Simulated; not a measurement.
CH8OSSi2 (`C[SiH](O)S[SiH3]`). Charge 0, multiplicity 1. The geometry is a stationary point of PBE0-D4/def2-TZVP. It is one conformer, not always the lowest.

```xyz
13

C     1.267   -0.294   -2.010
Si    0.207   -0.509   -0.501
O    -1.406   -0.527   -0.831
S     0.705    1.107    0.815
Si   -0.731    0.689    2.343
H     2.326   -0.342   -1.745
H     1.057   -1.088   -2.732
H     1.082    0.669   -2.492
H     0.447   -1.806    0.171
H    -1.800    0.288   -1.149
H    -0.260    1.379    3.569
H    -2.074    1.208    1.980
H    -0.820   -0.773    2.582
```

(1) What is the dipole moment at ωB97M-V/def2-TZVPP? (Estimate.)

(2) And with PBE, r2SCAN, B3LYP? (Best estimate.)

(3) Give the Mulliken charges with ωB97M-V, B3LYP, r2SCAN in def2-TZVPP. (Best estimate.)

Answers

(1) The program gave: 1.27 D, with components (-0.20, 0.44, -1.17) D in this frame, pointing from negative to positive charge.

(2) The calculation gave: PBE 1.31 D, r2SCAN 1.32 D, B3LYP 1.25 D.

(3) The program gave:
```tsv
atom	ωB97M-V	B3LYP	r2SCAN
C1	-0.46	-0.40	-0.32
Si2	0.49	0.58	0.60
O3	-0.37	-0.39	-0.41
S4	-0.30	-0.35	-0.37
Si5	0.18	0.31	0.34
H6	0.13	0.11	0.08
H7	0.12	0.11	0.08
H8	0.12	0.10	0.07
H9	-0.03	-0.08	-0.09
H10	0.18	0.19	0.20
H11	-0.01	-0.05	-0.06
H12	-0.03	-0.06	-0.07
H13	-0.01	-0.05	-0.06
```

B3LYP here is the variant with VWN-RPA as its local correlation; programs differ in this.

Wall-clock times of runs on this molecule (13 atoms): PBE0-D4/def2-TZVPP single point, 2.5 s; B97M-V/def2-TZVPP single point, 5.5 s; wB97M-V/def2-TZVPP single point, 8 s; PBE0-D4/def2-TZVP relaxation, 32 s; PBE0-D4/def2-TZVP vibrational analysis, 2.1 min. They ran on 4 threads of Intel Xeon 6975P-C. The hosts were shared, and the program was a development build.
